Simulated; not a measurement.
Task: All-electron calculation, scalar-relativistic Kohn-Sham, LB94 model potential, spin-polarised, spherical densities, finite nucleus; open shells are filled with parallel spins first (spin-orbit coupling, left out, can overturn this in heavy ions); Fermi nuclear charge, rms radius of each element as measured or else 0.836 A^(1/3) + 0.57 fm. Program: a radial shooting solver on a logarithmic mesh with Libxc functionals. Response by self-consistent Sternheimer equations with the Hartree and adiabatic LDA kernel, the relativistic mass of each level held fixed and spin-orbit coupling left out. For heavy and open-shell atoms this level of theory can miss by tens of per cent. Estimate the static dipole polarisabilities of Hg+ ([Xe] 4f14 5d10 6s1) and Ta3+ ([Xe] 4f14 5d2) and the C6 coefficients of the three pairs.

Result: alpha = 16.21 and 6.787 bohr^3; C6 = 120.5 (Hg+-Hg+), 62.54 (Hg+-Ta3+), 33.65 (Ta3+-Ta3+) hartree bohr^6.

Cost: of two timed runs behind this, the shorter needed 2.9 s of wall time and the longer 3.4 s, on one thread (processor not recorded).
